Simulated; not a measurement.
The numbers below are computed, except where a source is named.
Problem. The mean radii <r> (bohr) of the occupied orbitals of an atom or ion are listed with their occupations. Code: a radial shooting solver on a logarithmic mesh with Libxc functionals. Model: scalar-relativistic Kohn-Sham, Wu-Cohen GGA, spin-polarised, spherical densities, point nucleus.

orbital  occ.      <r>
1s down     1  0.01062
1s up       1  0.01062
2s up       1  0.04463
2s down     1  0.04463
2p up       3  0.04412
2p down     3  0.04412
3s up       1   0.1161
3s down     1   0.1161
3p up       3   0.1247
3p down     3   0.1247
3d up       5   0.1146
3d down     5   0.1146
4s up       1   0.2482
4s down     1   0.2482
4p up       3   0.2758
4p down     3   0.2758
4d up       5   0.2847
4d down     5   0.2847
4f up       7   0.2720
4f down     7   0.2720
5s up       1   0.4951
5s down     1   0.4951
5p up       3   0.5696
5p down     3   0.5696
5d up       5   0.6492
5d down     5   0.6488
6s up       1    1.050
6s down     1    1.044
6p up       3    1.325
6p down     3    1.311
5f up       7   0.8319
5f down     7   0.8253
6d up       4    1.892

Name the element and its charge. Open shells, if any, are filled with parallel spins first.

Solution. Z = 107, bohrium, charge +3: Bh3+ in [Rn] 5f14 6d4. The 1s radius gives Z: for a bare nucleus <r> = (2 gamma + 1)/(2Z) with gamma = sqrt(1 - (Z/c)^2), 0.01051 bohr for Z = 107, and screening makes it slightly larger (0.01062 here). The occupations add up to 104, and the charge is Z minus that.

Time and hardware: the run behind this needed 0.32 s on one thread (processor not recorded).
